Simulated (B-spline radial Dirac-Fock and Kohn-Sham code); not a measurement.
How the binding energies of Md⁹⁺ add up

System: mendelevium as Md⁹⁺ in the configuration 1s2 2s2 2p6 3s2 3p6 3d10 4s2 4p6 4d10 4f14 5s2 5p6 5d10 5f6 6s2 6p6; nuclear rms radius 5.8921 fm (A = 258).

The computed values come from a radial finite-basis atomic code: relaxed Dirac-Fock hole states (ΔSCF) with Breit and QED corrections and a finite nucleus. Correlation energy is missing from these numbers. Energies are counted from the vacuum level.

All terms are in eV, carry their sign (relaxation lowers the binding energy) and add up to the binding energy; ⟨r⟩ is the mean radius of the orbital in the initial state.

```csv
subshell,−ε (Koopmans),relaxation,Breit,self-energy,vacuum polarisation,binding energy,⟨r⟩ (bohr)
1s,146834.2,-110.83,-669.14,-505.08,146.16,145695.3,0.012
2s,28789.7,-64.60,-87.51,-88.43,25.15,28574.3,0.049
2p1/2,27839.0,-71.29,-145.19,-12.36,4.19,27614.3,0.039
2p3/2,21675.6,-62.93,-71.06,-8.23,-0.70,21532.7,0.050
3s,7695.0,-35.51,-18.04,-20.76,5.98,7626.7,0.127
3p1/2,7258.9,-37.41,-30.22,-3.46,1.11,7188.9,0.119
3p3/2,5791.7,-32.85,-13.82,-2.27,-0.23,5742.6,0.139
3d3/2,5120.1,-36.96,-12.84,1.22,-0.26,5071.2,0.120
3d5/2,4842.4,-35.55,-8.52,0.54,-0.24,4798.7,0.126
4s,2232.8,-15.66,-4.38,-5.71,1.66,2208.7,0.274
4p1/2,2028.8,-15.96,-7.48,-0.83,0.30,2004.8,0.271
4p3/2,1623.8,-13.65,-2.89,-0.52,-0.08,1606.7,0.309
4d3/2,1303.9,-14.15,-2.32,0.39,-0.09,1287.8,0.303
4d5/2,1232.0,-13.50,-1.24,0.22,-0.08,1217.4,0.314
4f5/2,810.6,-14.77,-0.22,0.37,-0.07,795.9,0.296
4f7/2,790.8,-14.42,0.26,0.30,-0.06,776.8,0.301
5s,656.6,-5.42,-1.06,-1.53,0.45,649.1,0.557
5p1/2,569.0,-5.22,-1.79,-0.17,0.07,561.9,0.573
5p3/2,462.2,-4.14,-0.57,-0.09,-0.03,457.3,0.647
5d3/2,329.6,-3.65,-0.34,0.13,-0.03,325.7,0.699
5d5/2,313.0,-3.38,-0.10,0.09,-0.03,309.6,0.724
5f,164.9,-2.23,0.16,0.08,-0.02,162.9,0.886
6s,214.6,-0.86,-0.25,-0.39,0.11,213.2,1.133
6p1/2,181.0,-0.80,-0.41,-0.04,0.02,179.8,1.203
6p3/2,155.3,-0.53,-0.12,-0.01,-0.01,154.7,1.358
```

For the deepest level, K (1s), the Breit terms make up -0.459 % of the binding energy, QED -0.246 % and orbital relaxation -0.076 %.

Going to the tabulated ground configuration of the next ion removes an electron from O6,7 (5f), computed at 162.9 eV. NIST lists 162 ± 2.2 eV as the ionisation energy of this species (theoretical), -0.85 eV from the computed value, within the stated uncertainty.
